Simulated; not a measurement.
All-electron atom: Mo+ in [Ar] 3d10 4s1 4p6 4d5 5p1 (not the ground configuration).

Calculated with a radial shooting solver on a logarithmic mesh with Libxc functionals: scalar-relativistic Kohn-Sham, BLYP, spin-polarised, spherical densities, finite nucleus; open shells are filled with parallel spins first (spin-orbit coupling, left out, can overturn this in heavy ions); Fermi nuclear charge, rms radius 4.4091 fm.

Energy parts (eV):
part                       energy
total                 -110113.183
kinetic                113537.064
electron-nucleus      -264820.346
Hartree                 44536.771
exchange-correlation    -3366.672

Orbitals (lengths in bohr, moments of r in powers of bohr; <r^-3> diverges for s and p1/2; r(90%) holds 90 % of the orbital's charge):
orbital  occ.  eigenvalue (eV)  r(90%)  <r^-3>     <r^2>      <r>
1s up       1        -19841.24  0.0630       -  0.001669  0.03517
1s down     1        -19841.00  0.0630       -  0.001669  0.03517
2s up       1        -2814.975   0.237       -   0.02785   0.1537
2s down     1        -2814.184   0.237       -   0.02785   0.1537
2p up       3        -2518.453   0.218    2553   0.02192   0.1339
2p down     3        -2517.804   0.218    2553   0.02192   0.1339
3s up       1        -491.0159   0.634       -    0.2108   0.4290
3s down     1        -490.3907   0.634       -    0.2107   0.4289
3p up       3        -393.8898   0.651   425.0    0.2159   0.4307
3p down     3        -393.2085   0.650   424.8    0.2156   0.4304
3d up       5        -235.7896   0.664   56.43    0.2075   0.4153
3d down     5        -234.8958   0.663   56.45    0.2067   0.4148
4s up       1         -78.8735    1.59       -     1.362    1.097
4s down     0         -74.5399    1.59       -     1.359    1.095
4p up       3         -52.6068    1.80   62.87     1.688    1.215
4p down     3         -48.2257    1.81   63.24     1.704    1.219
4d up       5         -15.9725    2.67   4.659     3.420    1.690
4d down     0         -12.2330    2.88   4.256     3.887    1.789
5s up       0         -12.4272    4.39       -     10.22    3.008
5p up       1          -7.7353    5.52   5.885     15.91    3.743

The highest occupied level is 5p up at -7.735 eV. The configuration is held as typed, so some empty levels lie below it. Summed over all electrons, <r^2> = 48.52 bohr^2, which gives a Langevin (diamagnetic) susceptibility term of -38.4 x 10^-6 cm^3/mol. The spin density at the nucleus is 135.6 e/bohr^3 (1s 0.5, 2s -0.8, 3s 0.6, 4s 135.2).

The run behind this needed 0.2 s on one thread (processor not recorded).
